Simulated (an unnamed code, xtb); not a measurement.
One start, two levels: C2H11NSi2 (intended: SMILES C[C@@H]([SiH3])N[SiH3]), H15 moved onto C2.

```xyz
16

C      1.3641    -0.0334     1.2373
C      0.4720    -0.0391    -0.0018
Si    -0.9725    -1.2335     0.2696
N      0.0179     1.3341    -0.2713
Si    -0.4775     1.5654    -1.9892
H      0.7979     0.3205     2.1257
H      1.7556    -1.0539     1.4379
H      2.2289     0.6445     1.0744
H      1.0861    -0.4233    -0.8469
H     -1.8161    -0.7424     1.3691
H     -1.7762    -1.3453    -0.9557
H     -0.4470    -2.5624     0.6157
H     -0.7958     1.5730     0.3411
H     -1.6944     0.7917    -2.2732
H     -0.3504     0.0720     0.7503
H      0.6072     1.1321    -2.8828
```
Charge 0, spin multiplicity 1.

With GFN2-xTB in xtb 6.7.1 the first stationary point (minimum of the loosely bound pieces) lies 151.3 kcal/mol below the start; it ends as a complex of C2H8Si + H3NSi (closest contact N4···H8 2.6 Å), SMILES CC[SiH3].N=[SiH2]; point group C1.

Q: What does B3LYP (VWN5)/def2-TZVP, restricted in the unnamed code give from the same start?

A: A different structure: the first stationary point (no bound minimum reached, the pieces drift apart (only very small imaginary modes left, the largest 12i cm⁻¹)) lies 131.3 kcal/mol below the start; it ends as separated C2H7NSi + H4Si (closest contact H7···H15 5.2 Å); point group C1.
Bonds (Å): C1–C2 1.487, C1–H6 1.091, C1–H7 1.094, C1–H8 1.096, C2–N4 1.287, C2–H9 1.087, Si3–H10 1.481, Si3–H11 1.480, Si3–H12 1.481, Si3–H15 1.482, N4–Si5 1.892, N4–H13 1.019, Si5–H14 1.515, Si5–H16 1.516; angles (°): C2–C1–H6 111.9, C2–C1–H7 110.6, C2–C1–H8 110.4, H6–C1–H7 108.8, H6–C1–H8 108.4, H7–C1–H8 106.6, C1–C2–N4 125.1, C1–C2–H9 118.7, N4–C2–H9 116.2, H10–Si3–H11 109.7, H10–Si3–H12 109.5, H10–Si3–H15 109.4, H11–Si3–H12 109.6, H11–Si3–H15 109.5 (the first ones only); closest contact between the pieces: H7···H15 5.22. Distances between the pieces and their soft modes are only loosely converged.
B3LYP (VWN5): Another start of this set ends 43.3 kcal/mol lower at this level (the intended structure, SMILES C[C@@H]([SiH3])N[SiH3]; C1). Bonds are judged by distance (1.2 times the sum of covalent radii, 1.32 for bridging hydrogen, 1.5 where pieces are held stiffly; atoms across a flat four-ring of two O, N, S or halogen bridges, and doubly bridged s-block atoms, are not joined).
